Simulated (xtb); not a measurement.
xtb input (GFN2-xTB):

```bash
xtb mol.xyz --gfn 2 --sp --chrg 0 --uhf 0
```
mol.xyz:
```
2

Zr    -0.00000000    -0.00000000    -0.28629840
O      0.00000000     0.00000000     1.43149202
```

Output:

```
           -------------------------------------------------
          |                Calculation Setup                |
           -------------------------------------------------

           -------------------------------------------------
          |                 G F N 2 - x T B                 |
           -------------------------------------------------

        Reference                      10.1021/acs.jctc.8b01176
      * Hamiltonian:
        H0-scaling (s, p, d)           1.850000    2.230000    2.230000
        zeta-weighting                 0.500000
      * Dispersion:
        s8                             2.700000
        a1                             0.520000
        a2                             5.000000
        s9                             5.000000
      * Repulsion:
        kExp                           1.500000    1.000000
        rExp                           1.000000
      * Coulomb:
        alpha                          2.000000
        third order                    shell-resolved
        anisotropic                    true
        a3                             3.000000
        a5                             4.000000
        cn-shift                       1.200000
        cn-exp                         4.000000
        max-rad                        5.000000

          ...................................................
          :                      SETUP                      :
          :.................................................:
          :  # basis functions                  14          :
          :  # atomic orbitals                  13          :
          :  # shells                            5          :
          :  # electrons                        10          :
          :  max. iterations                   250          :
          :  Hamiltonian                  GFN2-xTB          :
          :  restarted?                      false          :
          :  GBSA solvation                  false          :
          :  PC potential                    false          :
          :  electronic temp.          300.0000000     K    :
          :  accuracy                    1.0000000          :
          :  -> integral cutoff          0.2500000E+02      :
          :  -> integral neglect         0.1000000E-07      :
          :  -> SCF convergence          0.1000000E-05 Eh   :
          :  -> wf. convergence          0.1000000E-03 e    :
          :  Broyden damping             0.4000000          :
          :  net charge                          0          :
          :  unpaired electrons                  0          :
          ...................................................

 iter      E             dE          RMSdq      gap      omega  full diag
   1     -5.2509947 -0.525099E+01  0.460E+01    0.93       0.0  T
   2     -5.4170214 -0.166027E+00  0.158E+01    1.64       1.0  T
   3     -5.5138669 -0.968455E-01  0.815E+00    1.61       1.0  T
   4     -5.3835804  0.130286E+00  0.187E+01    1.29       1.0  T
   5     -5.5134156 -0.129835E+00  0.235E+00    1.76       1.0  T
   6     -5.5150987 -0.168312E-02  0.135E+00    1.75       1.0  T
   7     -5.5156476 -0.548811E-03  0.167E-01    1.72       1.0  T
   8     -5.5156261  0.214363E-04  0.237E-01    1.71       1.0  T
   9     -5.5156480 -0.219092E-04  0.498E-02    1.71       1.4  T
  10     -5.5156488 -0.816750E-06  0.232E-02    1.71       3.1  T
  11     -5.5156491 -0.232642E-06  0.413E-03    1.71      17.1  T
  12     -5.5156491 -0.942640E-08  0.154E-03    1.71      46.0  T
  13     -5.5156491 -0.104517E-08  0.725E-04    1.71      97.6  T
  14     -5.5156491 -0.296643E-09  0.238E-05    1.71    2970.8  T

   *** convergence criteria satisfied after 14 iterations ***

         #    Occupation            Energy/Eh            Energy/eV
      -------------------------------------------------------------
         1        2.0000           -0.6396333             -17.4053
         2        2.0000           -0.4211585             -11.4603
         3        2.0000           -0.3873418             -10.5401
         4        2.0000           -0.3873418             -10.5401
         5        2.0000           -0.3190243              -8.6811 (HOMO)
         6                         -0.2561242              -6.9695 (LUMO)
         7                         -0.2561242              -6.9695
         8                         -0.2302546              -6.2655
         9                         -0.2302546              -6.2655
        10                         -0.1245088              -3.3881
       ...                                ...                  ...
        13                          0.3095265               8.4226
      -------------------------------------------------------------
                  HL-Gap            0.0629001 Eh            1.7116 eV
             Fermi-level           -0.2879091 Eh           -7.8344 eV

 SCC (total)                   0 d,  0 h,  0 min,  0.003 sec
 SCC setup                      ...        0 min,  0.000 sec (  4.874%)
 Dispersion                     ...        0 min,  0.000 sec (  1.319%)
 classical contributions        ...        0 min,  0.000 sec (  0.997%)
 integral evaluation            ...        0 min,  0.000 sec ( 13.133%)
 iterations                     ...        0 min,  0.002 sec ( 62.409%)
 molecular gradient             ...        0 min,  0.000 sec ( 13.061%)
 printout                       ...        0 min,  0.000 sec (  3.562%)

         :::::::::::::::::::::::::::::::::::::::::::::::::::::
         ::                     SUMMARY                     ::
         :::::::::::::::::::::::::::::::::::::::::::::::::::::
         :: total energy              -5.480093757066 Eh    ::
         :: gradient norm              0.036226134970 Eh/a0 ::
         :: HOMO-LUMO gap              1.711600059322 eV    ::
         ::.................................................::
         :: SCC energy                -5.515649083187 Eh    ::
         :: -> isotropic ES            0.035864669537 Eh    ::
         :: -> anisotropic ES          0.013057083321 Eh    ::
         :: -> anisotropic XC         -0.012050550456 Eh    ::
         :: -> dispersion             -0.000890412027 Eh    ::
         :: repulsion energy           0.035555326121 Eh    ::
         :: add. restraining           0.000000000000 Eh    ::
         :: total charge              -0.000000000000 e     ::
         :::::::::::::::::::::::::::::::::::::::::::::::::::::

           -------------------------------------------------
          |                Property Printout                |
           -------------------------------------------------

    * Orbital Energies and Occupations

         #    Occupation            Energy/Eh            Energy/eV
      -------------------------------------------------------------
         1        2.0000           -0.6396333             -17.4053
         2        2.0000           -0.4211585             -11.4603
         3        2.0000           -0.3873418             -10.5401
         4        2.0000           -0.3873418             -10.5401
         5        2.0000           -0.3190243              -8.6811 (HOMO)
         6                         -0.2561242              -6.9695 (LUMO)
         7                         -0.2561242              -6.9695
         8                         -0.2302546              -6.2655
         9                         -0.2302546              -6.2655
        10                         -0.1245088              -3.3881
        11                         -0.0117191              -0.3189
        12                         -0.0117191              -0.3189
        13                          0.3095265               8.4226
      -------------------------------------------------------------
Note: The following floating-point exceptions are signalling: IEEE_DENORMAL
normal termination of xtb
                  HL-Gap            0.0629001 Eh            1.7116 eV
             Fermi-level           -0.2879091 Eh           -7.8344 eV

     #   Z          covCN         q      C6AA      α(0)
     1  40 Zr       0.702     0.521  1595.764   117.918
     2   8 O        0.702    -0.521    24.328     6.609

 Mol. C6AA /au·bohr⁶  :       1931.938105
 Mol. C8AA /au·bohr⁸  :     283125.006544
 Mol. α(0) /au        :        124.526497

Wiberg/Mayer (AO) data.
largest (>0.10) Wiberg bond orders for each atom

 ---------------------------------------------------------------------------
     #   Z sym  total        # sym  WBO       # sym  WBO       # sym  WBO
 ---------------------------------------------------------------------------
     1  40 Zr   2.359 --     2 O    2.359
     2   8 O    2.359 --     1 Zr   2.359
 ---------------------------------------------------------------------------

Topologies differ in total number of bonds
Writing topology from bond orders to xtbtopo.mol

molecular dipole:
                 x           y           z       tot (Debye)
 q only:        0.000       0.000      -1.691
   full:        0.000      -0.000      -2.967       7.542
molecular quadrupole (traceless):
                xx          xy          yy          xz          yz          zz
 q only:        1.829       0.000       1.829       0.000       0.000      -3.659
  q+dip:        0.943       0.000       0.943       0.000      -0.000      -1.885
   full:        2.163      -0.000       2.163       0.000      -0.000      -4.327

           -------------------------------------------------
          | TOTAL ENERGY               -5.480093757066 Eh   |
          | GRADIENT NORM               0.036226134970 Eh/α |
          | HOMO-LUMO GAP               1.711600059322 eV   |
           -------------------------------------------------

------------------------------------------------------------------------
------------------------------------------------------------------------
 total:
 SCF:
```
